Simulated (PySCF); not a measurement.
An unknown gives this computed stick spectrum. The calculation used TDDFT PBE0/def2-SVPD, vertical, gas phase, core orbitals frozen in the response (PySCF). Geometries: PBE0-D3(BJ)/def2-SVP, one conformer each. Relativistic effects are left out although some hold elements past zinc.

```json
{"state": "S1", "λ (nm)": "264.3", "f": "0.029"}
{"state": "S2", "λ (nm)": "236.6", "f": "0.129"}
{"state": "S3", "λ (nm)": "214.4", "f": "0.014"}
{"state": "S4", "λ (nm)": "209.3", "f": "0.010"}
{"state": "S5", "λ (nm)": "194.3", "f": "0.016"}
{"state": "S6", "λ (nm)": "190.9", "f": "0.022"}
```

Question: Which structure fits?
A. `CCN[C@@H](C)CF`
B. `CC(C)([AsH2])CF`
C. `C=C[Se]C[C@@H](C)F`

Answer: C. Its S1, at 4.69 eV, is the lowest among the candidates; the nearest of the others has S1 at 6.06 eV. S1 is HOMO→LUMO (62%), HOMO→LUMO+1 (35%). Löwdin shares by element: HOMO selenium 56%, carbon 36% or more; LUMO carbon 62% or more, selenium 19% (atoms not listed hold the other 18%). At the same level the other candidates give, for their lowest levels:
- `CC(C)([AsH2])CF`: 201 nm (f 0.060); 189 nm (f 0.031); 180 nm (f 0.183); 164 nm (f 0.007); 160 nm (f 0.084); T1 5.15 eV; HOMO -7.33, LUMO -0.03 eV
- `CCN[C@@H](C)CF`: 205 nm (f 0.007); 188 nm (f 0.009); 182 nm (f 0.001); 175 nm (f 0.032); 171 nm (f 0.013); T1 5.86 eV; HOMO -6.63, LUMO 0.66 eV

The values belong to the conformer `[CH2:1]=[CH:2][Se:3][CH2:4][C@@H:5]([CH3:6])[F:7]`: C1–C2–Se3–C4 153°, C2–Se3–C4–C5 137°, Se3–C4–C5–C6 64°.
Triplets come from the Tamm–Dancoff approximation.

Without π bonds the low states may be Rydberg-like; a valence basis with one diffuse set may place them up to an eV too high.

Time and hardware: 3 timed runs behind this (TDDFT PBE0/def2-SVPD; inputs of 16 to 19 atoms) needed 65 to 96 s of wall time each, on one thread of Arm Neoverse V1 (where recorded). Some hosts were shared with other jobs, which can slow a run.
